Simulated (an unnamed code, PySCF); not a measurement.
HClSi, triplet, geometry from GFN2-xTB (the spin is typed, not shown lowest). Base run: CASSCF(4,6)/6-31G run with PySCF.

The PySCF input:
```python
from pyscf import gto, scf, mcscf
import numpy

mol = gto.M(
    atom='''
Si    0.867279   -0.235154    0.573267
H     2.082289   -0.468994   -0.181047
Cl   -0.836717    0.221244   -0.461452
''',
    basis='6-31g',
    charge=0,
    spin=2,
    verbose=4,
)

mf = scf.ROHF(mol)
mf.kernel()
mc = mcscf.CASSCF(mf, 6, 4)
mc.fix_spin_(ss=2.0)
mc.kernel()
occ = numpy.linalg.eigvalsh(mc.fcisolver.make_rdm1(mc.ci, mc.ncas, mc.nelecas))[::-1]
ss = mc.fcisolver.spin_square(mc.ci, mc.ncas, mc.nelecas)[0]
print('natural occupations', occ.round(4), ' <S^2>', round(ss, 4))
```

Programs used: unnamed code, PySCF; a row that names a program was run with it.

Variants of this job, named by their change:

| change | ΔE vs base (kcal/mol) | natural occupations | <S^2> of the state |
|---|---|---|---|
| base | 0.000 | 1.97 1.00 1.00 0.02 0.00 0.00 | 2.00 |
| code = unnamed | 0.006 | - | - |
| correction = SC-NEVPT2 | -38.63 | 1.97 1.00 1.00 0.02 0.00 0.00 | 2.00 |
| conv_tol = 1e-5 | 0.000 | 1.97 1.00 1.00 0.02 0.00 0.00 | 2.00 |
| active space = 8 electrons, 9 orbitals | (withheld) | (withheld) | 2.00 |
| fix_spin_ = off | 0.000 | 1.97 1.00 1.00 0.02 0.00 0.00 | 2.00 |
| orbitals = fixed (CASCI) | 12.55 | 2.00 1.00 1.00 0.00 0.00 0.00 | 2.00 |
| active space = 2 electrons, 4 orbitals | 13.12 | 1.00 1.00 0.00 0.00 | 2.00 |
| code = unnamed; correction = SC-NEVPT2, all electrons | -38.62 | - | - |
| active space = 6 electrons, 6 orbitals | 0.383 | 1.99 1.98 1.00 1.00 0.02 0.01 | 2.00 |
| solver = newton | 0.000 | 1.97 1.00 1.00 0.02 0.00 0.00 | 2.00 |

Problem. Some entries are withheld; supply them.

Solution. 
- active space = 8 electrons, 9 orbitals, ΔE vs base (kcal/mol): -10.95
- active space = 8 electrons, 9 orbitals, natural occupations: 1.99 1.99 1.98 1.00 1.00 0.02 0.01 0.01 0.00

Active orbitals are taken around the Fermi level unless the row says otherwise; CASSCF can end in different local minima, and two programs can end on different orbitals. State-averaged rows give the lowest state.

Open shells are given as the SCF converged; they aren't shown to be the lowest states, and a large step between rows can be another state.
